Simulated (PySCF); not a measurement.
# Adding and removing an electron: AlAt

r²SCAN; basis Al cc-pV(D+d)Z, At cc-pVDZ-PP with ECP60; scalar-relativistic core potentials; PySCF 2.14. Neutral (UKS): singlet (closed shell), Re = 2.658 Å, ωe = 288 cm⁻¹, De = 3.64 eV, HOMO -5.94 eV, LUMO -2.52 eV.

AlAt⁺ (UKS): doublet (σ ↑), Re = 2.504 Å, ωe = 346 cm⁻¹. The energies at the minima are -505.04112 hartree for AlAt and -504.73182 for AlAt⁺.

**Question.** Work out the adiabatic ionisation energy, without and with harmonic zero-point energies (1 hartree = 27.2114 eV, 1 eV = 8065.5 cm⁻¹), and the change of the bond length.

**Answer.** At r²SCAN: 0.30930 hartree = 8.416 eV between the minima; the zero-point term (346.0 − 288.0)/2 cm⁻¹ = +0.004 eV makes it 8.420 eV. Re changes by -15.4 pm against the neutral. Minus the HOMO energy is 5.94 eV, -2.48 eV from the value between the minima; self-interaction puts the Kohn–Sham level too high, less so with exact exchange. The electron leaves a σ orbital, and the shorter bond of the ion fits an antibonding orbital, or a change in how ionic the bond is.

Spin–orbit coupling is left out, which matters for elements this heavy, above all for dissociation energies. States were picked by a PBE0 search and need not be the measured ground states.
